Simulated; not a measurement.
Reactions of `O[SiH2]C=CF`.

Isolated molecules relaxed with PBE0-D4/def2-TZVP; ΔE leaves out vibrations. CCSD(T)/CBS is the MP2 limit (def2-TZVPP, def2-QZVPP) plus CCSD(T) − MP2 in def2-TZVPP, frozen cores. This one scheme is used for every species, atoms too. For atomizations the MP2-based limit and the directly extrapolated one differ by several kJ/mol either way, and by 10 to 25 for some Ge, Se and Sn compounds, so smaller differences from it don't rank the levels. Double bonds are as drawn, so ΔE can hold a change between cis and trans. No spin–orbit coupling; open shells (•) take unrestricted orbitals. Spin–orbit coupling would lower the free atoms: a little for C, F, O, Si. One conformer a species, not always the lowest.

```
                                                       reaction  HF/CBS(def2) (kJ/mol)  CCSD/CBS(def2) (kJ/mol)  CCSD(T)/CBS(def2) (kJ/mol)
`O[SiH2]/C=C/F` + `CO[SiH](O)O` → `CO[SiH](O)O[SiH2]O` + `C=CF`                   -136                     -124                        -123
                           `O[SiH2]/C=C/F` → `C[C@H]1O[Si@H]1F`                    -62                      -86                         -88
            `O[SiH2]/C=C/F` + `S=CS` → `O[SiH2]C=S` + `F/C=C\S`                     43                       38                          39
                  `O[SiH2]/C=C/F` + NH₃ → `N/C=C\F` + `O[SiH3]`                     58                       68                          69
                  `O[SiH2]/C=C/F` → 2 C• + F• + 5 H• + O• + Si•                   2809                     3811                        3872
                    `O[SiH2]/C=C/F` + H₂ → `F/C=C/[SiH3]` + H₂O                     66                       67                          69
                                `O[SiH2]/C=C/F` → `C=CO[SiH2]F`                   -163                     -151                        -149
                               `O[SiH2]/C=C/F` → `FC1CO[SiH2]1`                     95                       85                          86
                            `O[SiH2]/C=C/F` → `C=CF` + `O[SiH]`                    189                      194                         196
      `O[SiH2]/C=C/F` + `N[SiH2]F` → `O[SiH2]N[SiH2]F` + `C=CF`                    -69                      -65                         -64
```

Largest T1 diagnostic: 0.018, for `S=CS`.

Wall times of runs on species here (2 to 15 atoms): PBE0-D4/def2-TZVPP single point (19 runs), 0.05 to 4.1 s each on 2 to 4 threads, plus one NVIDIA H100 GPU for one of the runs; MP2/def2-QZVPP single point (15 runs), 4.3 to 30 s each on 2 to 4 threads, plus one NVIDIA H100 GPU for one of the runs; PBE0-D4/def2-TZVP relaxation (19 runs), 0.15 to 44 s each on 2 to 4 threads, plus one NVIDIA H100 GPU for one of the runs; PBE0-D4/def2-TZVP vibrational analysis (16 runs), 0.15 s to 2.6 min each on 2 to 4 threads. They ran on various AMD EPYC, Arm Neoverse and Intel Xeon processors (where recorded). Some hosts and some GPUs were shared, so the times are rough. The program was a development build.
